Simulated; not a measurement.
A set of 12 reactions (group exchange), with CCSD(T)/CBS values in kJ/mol:

| reaction | ΔE |
| --- | --- |
| `[CH3][Al]([CH3])[SeH]` + `C#CCC#N` → `[CH3][Al]([CH3])[C]#N` + `C#CC[SeH]` | 74.5 |
| `OC1N[B]1[GeH3]` + `[SiH3][GeH2][SiH2][GeH2][GeH3]` → `[GeH3][SiH2][GeH2][SiH2][GeH2][GeH3]` + `OC1BN1` | -16.3 |
| `[OH][SnH2][Cl]` + `BC` → `B[CH2][SnH2][Cl]` + H₂O | 2.0 |
| `[NH]=[Nb]([NH2])([NH2])[F]` + CH₄ → `[CH3][Nb](=[NH])([NH2])[F]` + NH₃ | 97.0 |
| `OC(F)[SiH2]S` + `C#C` → `C#C[SiH2]S` + `OCF` | -55.8 |
| `N#[C][SnH3]` + `C[SiH2]O` → `O[SiH2][CH2][SnH3]` + `C#N` | 33.9 |
| `BO[SiH](S)Cl` + `CCC` → `S[SiH2]Cl` + `BOC(C)C` | 155.2 |
| `[SiH3][SiH2][SeH]` + `BOC(C)F` → `B[Se][SiH2][SiH3]` + `CC(O)F` | 44.9 |
| `[OH][SbH][CH2][SiH3]` + `NC#C[SiH3]` → `NC#C[SiH2][SiH3]` + `[CH3][SbH][OH]` | 4.4 |
| `CCC#CF` + `CC(C)[O][GaH][Cl]` → `C[CH2][Ga]([Cl])[O]C(C)C` + `C#CF` | -18.2 |
| `CO[Si@@H](N)[Si@@H](N)OC` + SiH₄ → `CO[SiH](N)[SiH3]` + `CO[SiH2]N` | -15.3 |
| `N[CH2][InH][NH2]` + CH₄ → `C[CH2][InH][NH2]` + NH₃ | -44.8 |

Program: an electronic-structure code. Geometries: PBE0-D4/def2-TZVP. ΔE: electronic, gas phase. CCSD(T)/CBS adds triple-zeta CCSD(T) − MP2 to the extrapolated MP2 energy (def2 sets, frozen cores). This one scheme is used for every species. DFT in def2-TZVPP. B3LYP here is the variant with VWN-RPA as its local correlation; programs differ in this. def2 core potentials past Kr. For Ga, Ge, In, Nb, Sb, Se, Sn outer-core shells are correlated without core-valence functions, which leaves a few kJ/mol of doubt a bond. Scalar relativity is left out up to krypton. Each species was taken in one conformer, which may not be the lowest.

Problem. Give the mean, mean absolute and largest difference (level minus CCSD(T)/CBS, kJ/mol) for: PBE-D4, r2SCAN-D4, B3LYP-D4, ωB97M-V, PBE, PBE0, SCS-MP2/def2-TZVPP, CCSD/def2-TZVPP, CCSD(T)/def2-TZVPP, HF/def2-QZVPP, MP2/def2-QZVPP, SCS-MP2/def2-QZVPP, HF/CBS(def2), CCSD/CBS(def2). (Best estimate.)

Solution. The calculation gave: 
```tsv
level	mean	mean absolute	largest
PBE-D4	1.0	7.2	-14.2
r2SCAN-D4	3.3	5.2	10.7
B3LYP-D4	3.8	5.9	11.6
ωB97M-V	3.4	4.6	8.3
PBE	2.0	7.9	-17.2
PBE0	2.1	6.0	14.8
SCS-MP2/def2-TZVPP	2.3	4.7	-8.9
CCSD/def2-TZVPP	1.7	2.8	7.3
CCSD(T)/def2-TZVPP	0.9	2.2	5.0
HF/def2-QZVPP	8.5	12.8	30.0
MP2/def2-QZVPP	0.1	2.6	6.9
SCS-MP2/def2-QZVPP	1.9	4.0	-8.2
HF/CBS(def2)	8.5	12.8	30.2
CCSD/CBS(def2)	0.8	1.7	3.2
```

The largest T1 diagnostic in the set is 0.020, for `[NH]=[Nb]([NH2])([NH2])[F]` (customary mark 0.02).

CCSD(T)/CBS is a level of theory with its own doubt, and the functionals carry their triple-zeta basis error, so these figures describe this set and don't rank the functionals.

Wall times of runs on species here (3 to 20 atoms): PBE-D4/def2-TZVPP single point (46 runs), 0.25 to 13 s each on 2 to 6 threads, plus one NVIDIA H100 GPU for 6 of the runs; r2SCAN-D4/def2-TZVPP single point (46 runs), 0.45 to 17 s each on 2 to 6 threads, plus one NVIDIA H100 GPU for 6 of the runs; MP2/def2-QZVPP single point (36 runs), 4.3 to 53 s each on 2 to 6 threads, plus one NVIDIA H100 GPU for 6 of the runs; PBE0-D4/def2-TZVP vibrational analysis (32 runs), 0.8 s to 3.9 min each on 2 to 4 threads. They ran on various AMD EPYC, Arm Neoverse and Intel Xeon processors (where recorded). Some hosts and some GPUs were shared with other jobs. The program was a development build.
